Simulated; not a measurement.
`BO[SiH]([SiH3])Cl` + CH₃NH₂ → `CN[SiH]([SiH3])Cl` + `BO`  (ligand exchange at the Si–O bond)

Computed with an electronic-structure code on PBE0-D4/def2-TZVP structures; ΔE is electronic, products minus reactants. CBS: MP2 limit from def2 TZ/QZ plus the TZ coupled-cluster correction, frozen cores. This one scheme is used for every species. Functionals use def2-TZVPP. B3LYP here is the variant with VWN-RPA as its local correlation; programs differ in this. One conformer a species, not always the lowest.

CCSD(T)/CBS gives +5.5 kcal/mol.

(1) Another level gave +5.4 kcal/mol. Which?
A. HF/def2-TZVPP
B. ωB97X-V/def2-TZVPP
C. B3LYP/def2-TZVPP
D. PBE-D4/def2-TZVPP

Largest T1 diagnostic among the species: 0.014.

## Answers

(1) B. ωB97X-V 5.4, HF/def2-TZVPP 9.5, B3LYP 6.5, PBE-D4 3.2 kcal/mol.

The D4 term adds −1.3 kcal/mol with B3LYP and −0.8 kcal/mol with PBE0; it sums over pairs of atoms, weighted by their polarisabilities, and B3LYP, whose exchange is more repulsive, gets the larger term. In def2-TZVPP, CCSD(T) changes the Hartree–Fock value by −4.1 kcal/mol (the triples alone add −0.6 kcal/mol) and MP2 changes it by −4.5 kcal/mol.

CCSD(T)/CBS has its own doubt, a few kJ/mol and more with outer-core shells, so smaller differences from it don't rank the levels.

Wall times of runs on species here (5 to 13 atoms): PBE-D4/def2-TZVPP single point (4 runs), 0.75 to 3.1 s each; CCSD(T)/def2-TZVPP single point (4 runs), 2.5 s to 3.3 min each. They ran on 2 to 4 threads of Arm Neoverse V1 or Intel Xeon Platinum 8581C (where recorded). Some hosts were shared, so the times are rough. The program was a development build.
